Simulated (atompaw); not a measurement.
**Building the PAW (atompaw) potential for plutonium (PBE, scalar-relativistic).**

Pu, PAW, made with atompaw 4.2.0.5 (PBE, scalar-relativistic). Core [Xe] 4f14 5d10, reference 5f6 6s2 6p6 6d0 7s2 7p0. Waves: 6s (bound): rc 2.50 bohr; 7s (bound): rc 3.00 bohr; 6p (bound): rc 2.55 bohr; 7p (bound, empty): rc 3.00 bohr; 6d (bound, empty): rc 3.00 bohr; 6d channel at 3.05 Ry: rc 3.00 bohr; 5f (bound): rc 3.00 bohr; 5f channel at 3 Ry: rc 3.00 bohr. Local part: troulliermartins scheme with l = 4 at 1 Ry, radius 2.45 bohr. Core correction: smooth core density matched at 1.75 bohr. Augmentation charge: gaussian compensation charge, radius 2.20 bohr; PAW radius 3.00 bohr; waves and projectors: custom polynom2 7 10 vanderbiltortho.

Poles of the logarithmic derivatives, all-electron (AE) and pseudo (PS). s: poles at -3.6, 2.4 (AE) and -3.6, 0.6, 2.7 (PS) Ry. p: poles at -1.4, 4.2 (AE) and -1.4, 1.8 (PS) Ry. d: poles at 1.0 (AE) and 0.9 (PS) Ry. f: poles at -0.0, 4.0 (AE) and -0.0, 4.3 (PS) Ry. Test radius 3.01 bohr.

- Cutoffs needed: 35 Ry and 80 Ry (the cutoffs (Ry, on a coarse ladder) from which the occupation-weighted sum of valence levels, in a spherical-Bessel basis at the reference potential, stays within 10 and 1 mRy of its value at 400 Ry)
- Ghost test: no extra level below or beside the all-electron valence levels (s, p, d, f tested) (spherical-Bessel basis up to 400 Ry, 20 bohr box)
- Lowest eigenvalue of the overlap operator: 0.50 (s channel)
- Overlap eigenvalues printed by atompaw (projector basis): 0.731, 1.03, 1.34, 1.99, 4.06e+03, 6.59e+03, 2.15e+05, 3.2e+10
- Share of each valence orbital outside the PAW sphere: 6s 0 %, 7s 78 %, 6p 4 %, 7p 96 %, 6d 57 %, 5f 5 %

Run time: the atompaw run behind this needed 18 s (wall time) on one thread (processor not recorded).
